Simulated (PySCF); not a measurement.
Spinor energies of Mt⁶⁷⁺ (meitnerium, charge +67)

Start: [Kr] 4d6; 4d3/2 filled at m_j = -3/2, -1/2, +1/2, +3/2; 4d5/2 filled at m_j = +3/2, +5/2. Calculated with PySCF 2.14 in an uncontracted even-tempered set (15 s from 13 bohr⁻², ratio 2.8; 14 p from 17 bohr⁻², ratio 2.8; 9 d from 17 bohr⁻², ratio 2.8; 3 f from 67 bohr⁻², ratio 3): generalised Hartree-Fock with the X2C-1e Hamiltonian and a Gaussian nucleus; one run each with spin-orbit coupling (SO) switched off, then screened by Boettger's factors.

```csv
spinor shell,electrons,"ε, spin-free (eV)","ε, screened SO (eV)",weight of nominal j (screened SO),"rms radius, screened SO (bohr)"
1s1/2,2,-182796.8,-182533.5,1.000,0.0114
2s1/2,2,-40178.4,-40088.8,1.000,0.0467
2p1/2,2,-31906.6,-39036.3,1.000,0.0383
2p3/2,4,-31906.6,-29761.2,1.000,0.0503
3s1/2,2,-13678.7,-13645.9,1.000,0.120
3p1/2,2,-11414.6,-13165.3,1.000,0.112
3p3/2,4,-11414.6,-10855.3,1.000,0.135
3d3/2,4,-9922.6,-10162.6,1.000,0.115
3d5/2,6,-9922.6,-9740.0,1.000,0.121
4s1/2,2,-6279.8,-6267.4,1.000,0.249
4p1/2,2,-5465.5,-6063.4,1.000,0.243
4p3/2,4,-5465.5,-5269.8,1.000,0.281
4d3/2,4,-4897.9,-4972.7,0.999,0.264
4d5/2,2,-4897.9,-4831.1,0.999,0.273
```

```csv
quantity,spin-free,screened SO
E (hartree),-39747.96692,-40052.87547
M_J,4,4
⟨J²⟩,20.000,20.001
⟨L²⟩,6.000,14.453
⟨S²⟩,6.000,3.052
```

Each row is a mean over spinors that exchange with the open shell spreads, by up to 32.666 eV (4p3/2).

Breit and QED terms are absent; they matter most for the inner s and p1/2 levels.

Densities and radii are taken from the X2C orbitals without a picture-change correction, which distorts them close to the nucleus.

Without spin-orbit coupling the j labels of p, d and f shells carry no meaning; the spin-free column gives the mean over the occupied spinors of each nl shell.

Of two timed runs behind this, the shorter took 6.7 s of wall time and the longer 15 s, on one thread of Intel Xeon Platinum 8375C. The hosts were shared with other jobs, which can slow a run. Work shared with other runs, such as the integrals, isn't counted.
